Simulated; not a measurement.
Input (B3LYP-D3(BJ)/def2-TZVP):

Input:
```yaml
crystal:
  periodic: [false, false, false]
  atoms:
    - {symbol: C, position_ang: [-1.79055747, -0.03574120, -0.10913139]}
    - {symbol: C, position_ang: [-0.38412730, 0.53794993, -0.21500676]}
    - {symbol: C, position_ang: [0.67216665, -0.47243778, 0.22278856]}
    - {symbol: C, position_ang: [2.07055606, 0.05889623, 0.12367254]}
    - {symbol: O, position_ang: [2.38338895, 1.14877222, -0.26250720]}
    - {symbol: H, position_ang: [-1.89461659, -0.91652170, -0.73957049]}
    - {symbol: H, position_ang: [-2.52530256, 0.69991470, -0.42604656]}
    - {symbol: H, position_ang: [-2.01295628, -0.32106119, 0.91710984]}
    - {symbol: H, position_ang: [-0.29921855, 1.43047271, 0.40724017]}
    - {symbol: H, position_ang: [-0.18137763, 0.83750724, -1.24462841]}
    - {symbol: H, position_ang: [0.50631179, -0.78338069, 1.25866714]}
    - {symbol: H, position_ang: [0.61847150, -1.37783932, -0.38942710]}
    - {symbol: H, position_ang: [2.83910867, -0.67244187, 0.45158507]}
basis:
  gaussian:
    orbitals: def2-TZVP
hamiltonian:
  xc: b3lyp
  dispersion: d3bj
relax: {f_tol: 0.002, max_steps: 150}
```

Output:

```
Functional definition: B3LYP
integrals: 0.11 GiB planned
1223 factors; their error is unknown
mean field: 1.05 GiB planned
mean field evaluation 1: about -6316.0765 eV, gradient 7.5e1 eV
mean field evaluation 2: about -6304.2495 eV, gradient 1.0e2 eV
mean field evaluation 4: about -6328.0242 eV, gradient 8.4e0 eV
mean field evaluation 8: about -6328.1323 eV, gradient 6.0e-1 eV
mean field evaluation 16: about -6328.1329 eV, gradient 6.4e-5 eV
mean field -6328.13285325 eV, -232.5545929944 hartree, gradient 1.3e-5 eV, S^2 0.000000; 0 other end points of the search recorded, 0 dependent functions left out
the calculation of the forces begins
reference -6328.13313601 eV, -232.5546033858 hartree; 20, 20 occupied and 183, 183 virtual orbitals, 1223 factors
relax step   1: F+E_penalty+E_count = -6328.53528719 eV  Δ(F+E_penalty+E_count) = +0.000e0 eV  max|allowed force component| = 6.474e-1 eV/Å  Δτ_max = 0.0000 Å  (30 SCF iters, accepted)
these checks for a lower state are left out or cut short: starts, cluster_reference, orbital_swaps, neighbouring_geometries, increment
integrals: 0.11 GiB planned
1223 factors; their error is unknown
mean field: 1.04 GiB planned
mean field -6328.15171620 eV, -232.5552861949 hartree, gradient 1.5e-5 eV, S^2 0.000000; 0 other end points of the search recorded, 0 dependent functions left out
the calculation of the forces begins
reference -6328.15200045 eV, -232.5552966412 hartree; 20, 20 occupied and 183, 183 virtual orbitals, 1223 factors
relax step   2: F+E_penalty+E_count = -6328.55121593 eV  Δ(F+E_penalty+E_count) = -1.593e-2 eV  max|allowed force component| = 1.498e-1 eV/Å  Δτ_max = 0.0348 Å  (31 SCF iters, accepted)
these checks for a lower state are left out or cut short: starts, cluster_reference, orbital_swaps, neighbouring_geometries, increment
integrals: 0.11 GiB planned
1223 factors; their error is unknown
mean field: 1.04 GiB planned
mean field evaluation 32: about -6328.1530 eV, gradient 1.5e-5 eV
mean field -6328.15296448 eV, -232.5553320685 hartree, gradient 1.5e-5 eV, S^2 0.000000; 0 other end points of the search recorded, 0 dependent functions left out
the calculation of the forces begins
reference -6328.15324873 eV, -232.5553425143 hartree; 20, 20 occupied and 183, 183 virtual orbitals, 1223 factors
relax step   3: F+E_penalty+E_count = -6328.55263211 eV  Δ(F+E_penalty+E_count) = -1.416e-3 eV  max|allowed force component| = 6.629e-2 eV/Å  Δτ_max = 0.0076 Å  (33 SCF iters, accepted)
these checks for a lower state are left out or cut short: starts, cluster_reference, orbital_swaps, neighbouring_geometries, increment
integrals: 0.11 GiB planned
1223 factors; their error is unknown
mean field: 1.04 GiB planned
mean field -6328.15295813 eV, -232.5553318351 hartree, gradient 1.5e-5 eV, S^2 0.000000; 0 other end points of the search recorded, 0 dependent functions left out
the calculation of the forces begins
reference -6328.15324237 eV, -232.5553422809 hartree; 20, 20 occupied and 183, 183 virtual orbitals, 1223 factors
relax step   4: F+E_penalty+E_count = -6328.55276548 eV  Δ(F+E_penalty+E_count) = -1.334e-4 eV  max|allowed force component| = 2.272e-2 eV/Å  Δτ_max = 0.0031 Å  (34 SCF iters, accepted)
these checks for a lower state are left out or cut short: starts, cluster_reference, orbital_swaps, neighbouring_geometries, increment
integrals: 0.11 GiB planned
1223 factors; their error is unknown
mean field: 1.04 GiB planned
mean field -6328.15296752 eV, -232.5553321803 hartree, gradient 1.5e-5 eV, S^2 0.000000; 0 other end points of the search recorded, 0 dependent functions left out
the calculation of the forces begins
reference -6328.15325178 eV, -232.5553426266 hartree; 20, 20 occupied and 183, 183 virtual orbitals, 1223 factors
relax step   5: F+E_penalty+E_count = -6328.55276618 eV  Δ(F+E_penalty+E_count) = -6.974e-7 eV  max|allowed force component| = 2.443e-2 eV/Å  Δτ_max = 0.0011 Å  (33 SCF iters, accepted)
these checks for a lower state are left out or cut short: starts, cluster_reference, orbital_swaps, neighbouring_geometries, increment
integrals: 0.11 GiB planned
1223 factors; their error is unknown
mean field: 1.04 GiB planned
mean field -6328.15292523 eV, -232.5553306260 hartree, gradient 1.5e-5 eV, S^2 0.000000; 0 other end points of the search recorded, 0 dependent functions left out
the calculation of the forces begins
reference -6328.15320948 eV, -232.5553410719 hartree; 20, 20 occupied and 183, 183 virtual orbitals, 1223 factors
relax step   6: F+E_penalty+E_count = -6328.55279984 eV  Δ(F+E_penalty+E_count) = -3.366e-5 eV  max|allowed force component| = 4.435e-3 eV/Å  Δτ_max = 0.0030 Å  (33 SCF iters, accepted)
these checks for a lower state are left out or cut short: starts, cluster_reference, orbital_swaps, neighbouring_geometries, increment
integrals: 0.11 GiB planned
1223 factors; their error is unknown
mean field: 1.04 GiB planned
mean field -6328.15291987 eV, -232.5553304293 hartree, gradient 1.5e-5 eV, S^2 0.000000; 0 other end points of the search recorded, 0 dependent functions left out
the calculation of the forces begins
reference -6328.15320412 eV, -232.5553408751 hartree; 20, 20 occupied and 183, 183 virtual orbitals, 1223 factors
relax step   7: F+E_penalty+E_count = -6328.55280423 eV  Δ(F+E_penalty+E_count) = -4.387e-6 eV  max|allowed force component| = 6.366e-4 eV/Å  Δτ_max = 0.0031 Å  (33 SCF iters, accepted)
integrals: 0.11 GiB planned
1223 factors; their error is unknown
mean field: 1.04 GiB planned
mean field evaluation 64: about -6328.1529 eV, gradient 4.0e-4 eV
mean field -6328.15291987 eV, -232.5553304293 hartree, gradient 1.5e-5 eV, S^2 0.000000; 1 other end points of the search recorded, 0 dependent functions left out
the calculation of the forces begins
reference -6328.15320412 eV, -232.5553408751 hartree; 20, 20 occupied and 183, 183 virtual orbitals, 1223 factors
Total energy: -6328.55308847 eV, -232.5700363541 hartree
Atom 0 at    -1.800945    -0.035200    -0.109218 Å, force     0.000162     0.000096    -0.000045 eV/Å
Atom 1 at    -0.391368     0.538188    -0.218089 Å, force    -0.000216    -0.000247     0.000508 eV/Å
Atom 2 at     0.676044    -0.456198     0.215878 Å, force     0.000212     0.000223    -0.000127 eV/Å
Atom 3 at     2.089754     0.049217     0.130050 Å, force    -0.000283     0.000031    -0.000155 eV/Å
Atom 4 at     2.409959     1.146567    -0.247213 Å, force    -0.000018    -0.000026     0.000488 eV/Å
Atom 5 at    -1.917853    -0.922521    -0.736324 Å, force    -0.000238    -0.000127    -0.000213 eV/Å
Atom 6 at    -2.548181     0.694452    -0.424822 Å, force    -0.000141    -0.000123    -0.000091 eV/Å
Atom 7 at    -2.033300    -0.324884     0.918577 Å, force     0.000119     0.000142     0.000307 eV/Å
Atom 8 at    -0.303924     1.441534     0.389436 Å, force     0.000115     0.000226     0.000131 eV/Å
Atom 9 at    -0.189864     0.850805    -1.244917 Å, force     0.000296    -0.000064    -0.000637 eV/Å
Atom 10 at     0.517383    -0.787928     1.250867 Å, force     0.000398     0.000054    -0.000041 eV/Å
Atom 11 at     0.629969    -1.378323    -0.379123 Å, force    -0.000118    -0.000230    -0.000051 eV/Å
Atom 12 at     2.864172    -0.681620     0.449643 Å, force    -0.000288     0.000043    -0.000075 eV/Å
Dipole moment:    -0.282685    -0.452347     0.145031 e Å
```
